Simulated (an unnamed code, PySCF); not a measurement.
Reaction R1 → P1 + 0.5 P2, each structure at its B3LYP-D3(BJ)/def2-TZVP stationary point, reached from a drawn start (curvature not checked).
R1: C3H9Al (SMILES [CH3][Al]([CH3])[CH3]), charge 0, multiplicity 1.
P1: C2H6Al (SMILES [CH3][Al][CH3]), charge 0, multiplicity 2.
P2, C2H6 (SMILES CC) (charge 0, multiplicity 1, Z-matrix in Å and degrees):
```
C
H 1 1.0919
H 1 1.0919 2 107.55
H 1 1.0919 2 107.55 3 -115.58
C 1 1.5261 2 111.33 3 122.21
H 5 1.0919 1 111.33 2 60.00
H 5 1.0919 6 107.55 1 -122.21
H 5 1.0919 6 107.55 7 -115.58
```

P less R. No zero-point or thermal terms; singlets are restricted closed shells; open shells are unrestricted.

Frozen-core correlation throughout.

The values were computed with the unnamed code with Gaussian orbitals; PySCF for the D3/D4 terms. No computed number here is a measurement.

```csv
level,reaction energy (kJ/mol)
HF/aug-cc-pV(Q+d)Z,107.1
r2SCAN-D3(BJ)/def2-TZVPPD,145.3
r2SCAN-D4/def2-TZVPPD,145.2
B3LYP/def2-TZVPPD,142.0
PBE0-D3(BJ)/def2-TZVPPD,143.4
CAM-B3LYP-D3(BJ)/def2-TZVPPD,151.2
CAM-B3LYP-D4/def2-TZVPPD,151.3
wB97M-V/def2-TZVPPD,163.8
SCS-MP2/aug-cc-pV(D+d)Z,?
```

Problem. Complete the blanks.

Solution. 
- SCS-MP2/aug-cc-pV(D+d)Z, reaction energy (kJ/mol): 147.7
